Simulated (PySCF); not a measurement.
# How methods differ on the ionisation energy of Am⁷⁵⁺

Am⁷⁵⁺ [Ar] 3d2 [3d3/2^2, M_J = 2] → Am⁷⁶⁺ [Ar] 3d1 [3d3/2^1, M_J = 3/2], as a difference of total energies. All numbers are calculated (PySCF 2.14, the two-component X2C-1e Hamiltonian, in an even-tempered Gaussian basis (15 s from 29 bohr⁻², ratio 2.8; 13 p from 38 bohr⁻², ratio 2.8; 8 d from 38 bohr⁻², ratio 2.8; 3 f from 120 bohr⁻², ratio 3)). Correlated levels: [Ne] frozen; the 72 highest virtual spinors dropped. "Screened" scales the spin-orbit matrix elements by Boettger's factors to mimic the two-electron term; Breit and QED terms are absent.

```json
{"method": "GHF (spin-free)", "ionisation energy (eV)": "9637.0"}
{"method": "GMP2 (spin-free)", "ionisation energy (eV)": "9636.5"}
{"method": "GHF (screened spin-orbit)", "ionisation energy (eV)": "9775.9"}
{"method": "GMP2 (screened spin-orbit)", "ionisation energy (eV)": "9775.8"}
```

Breit and QED terms and the two-electron picture change are absent.

The spin-free rows relax to the high-spin LS determinant and lack the spin-orbit shift.

The labels give the starting determinants; with spin-orbit coupling the two ends relaxed to ⟨J²⟩ = 6.00, ⟨L²⟩ = 10.13, ⟨S²⟩ = 1.64 and ⟨J²⟩ = 3.75, ⟨L²⟩ = 6.19, ⟨S²⟩ = 0.94.

For comparison: 9770 ± 100 eV (theoretical estimate listed by NIST; NIST Atomic Spectra Database, ionization energies).
